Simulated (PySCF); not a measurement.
Isomers of C6H11F3. The calculation used PBE0-D3(BJ)/def2-SVP geometry optimisation, gas phase (PySCF). Energies are electronic, without zero-point or thermal terms, for one conformer each. No frequencies were run at this level. Point groups hold within 0.08 Å.

Question: Rank from lowest to highest electronic energy at this level (kcal/mol).
A. `[CH3:1][CH:2]([CH3:3])[C@H:4]([CH3:5])[C:6]([F:7])([F:8])[F:9]` with C1–C2–C4–C5 -73°
B. `[CH3:1][C:2]([F:3])([F:4])[C:5]([CH3:6])([CH3:7])[CH2:8][F:9]` with C1–C2–C5–C6 61°, C2–C5–C8–F9 180°
C. `[CH3:1][C@@H:2]([CH2:3][F:4])[C@@H:5]([CH3:6])[CH:7]([F:8])[F:9]` with C1–C2–C3–F4 -178°, C1–C2–C5–C6 -50°, C2–C5–C7–F8 51°
D. `[CH3:1][C:2]([CH3:3])([CH2:4][F:5])[CH2:6][CH:7]([F:8])[F:9]` with C1–C2–C4–F5 -177°, C1–C2–C6–C7 -179°, C2–C6–C7–F8 -67°

Answer: A (0.0), B (10.4), D (16.3), C (16.8).

Neighbours under 2.5 kcal/mol apart (CC(C)(CF)CC(F)F and C[C@@H](CF)[C@@H](C)C(F)F) can change places with a better method, another conformer or zero-point energy.

| SMILES | E (Eh) | E rel (kcal/mol) | dipole (D) | point group | A, B, C (MHz) |
| --- | --- | --- | --- | --- | --- |
| CC(C)[C@H](C)C(F)(F)F | -533.87114 | 0.0 | 2.18 | C1 | 2373, 1135, 1078 |
| CC(F)(F)C(C)(C)CF | -533.85460 | 10.4 | 2.09 | Cs | 2316, 1200, 1163 |
| CC(C)(CF)CC(F)F | -533.84516 | 16.3 | 3.20 | C1 | 2115, 1096, 993.4 |
| C[C@@H](CF)[C@@H](C)C(F)F | -533.84434 | 16.8 | 1.80 | C1 | 2126, 1055, 979.7 |

Q: How do the relative energies change in single points at PBE0/pcSseg-1 (no added dispersion term) on the same geometries?

A: 
```tsv
SMILES	PBE0-D3(BJ)/def2-SVP (kcal/mol)	PBE0/pcSseg-1 (kcal/mol)	shift
CC(C)[C@H](C)C(F)(F)F	0.0	0.0	0.0
CC(F)(F)C(C)(C)CF	10.4	8.6	-1.8
CC(C)(CF)CC(F)F	16.3	14.1	-2.2
C[C@@H](CF)[C@@H](C)C(F)F	16.8	14.9	-1.9
```

Each column counts from its own lowest isomer. The order is unchanged; the largest shift is 2.2 kcal/mol.

Wall times with 20 atoms in the input: PBE0/pcSseg-1 NMR shielding (4 runs), 39 to 84 s each; PBE0-D3(BJ)/def2-SVP geometry optimisation (4 runs), 2.4 to 6.2 min each. They ran on one thread of Arm Neoverse N1 or Arm Neoverse V1. Each time covers all that its run computed. The hosts were shared with other jobs, which can slow a run.
